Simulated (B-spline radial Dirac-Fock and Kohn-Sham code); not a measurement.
Binding energies of Cf¹⁴⁺ at several levels of theory

System: californium as Cf¹⁴⁺, configuration [Xe] 4f14 5d10 5f3 6s2 6p1.

The density-functional columns are spherical, spin-unpolarised Dirac-Kohn-Sham results without Breit or QED terms: −ε is minus the orbital energy of the initial state and ΔSCF the difference of two total energies. The reference in the last column comes from multi-electron Dirac-Fock with separately optimised hole states, Breit and Lamb-shift corrections added in first order. All numbers are from a B-spline atomic structure program, in eV; a selection of levels is shown. The Kohn-Sham columns are given as differences from the reference. For the 1s level of heavy atoms much of the gap between ΔSCF and the reference is the Breit and QED part, -921.6 eV here; for other levels the error of the functional can be larger.

| level | LDA −ε − DF | LDA ΔSCF − DF | Dirac-Fock |
| --- | --- | --- | --- |
| K | +60.2 | +925.2 | 135214.5 |
| L1 | -192.6 | -18.6 | 26299.5 |
| L2 | -105.8 | +122.6 | 25387.3 |
| L3 | -164.1 | +6.7 | 20185.5 |
| M1 | -131.3 | -73.7 | 7049.4 |
| M2 | -103.1 | -40.8 | 6635.0 |
| M3 | -106.7 | -53.8 | 5406.7 |
| M4 | -81.1 | -18.2 | 4766.7 |
| M5 | -84.9 | -25.0 | 4530.0 |
| N1 | -81.5 | -52.8 | 2098.6 |
| N2 | -69.5 | -40.5 | 1907.4 |
| N3 | -67.8 | -41.6 | 1573.5 |
| N4 | -52.4 | -25.7 | 1272.8 |
| N5 | -52.1 | -26.2 | 1212.8 |
| N6 | -29.9 | -2.6 | 814.8 |
| N7 | -30.4 | -3.4 | 798.9 |
| O1 | -34.2 | -17.5 | 690.4 |
| O2 | -27.2 | -10.8 | 609.3 |
| O3 | -28.3 | -13.3 | 522.8 |
| O4 | -15.6 | -1.3 | 399.4 |
| O5 | -15.8 | -1.8 | 385.8 |
| O6,7 | -9.4 | +2.8 | 250.1 |
| P1 | -4.8 | +5.1 | 283.1 |
| P2,3 | -6.2 | +2.6 | 240.0 |

Values without a named source are computed, but for edge energies of neutral atoms, which are taken from tables.
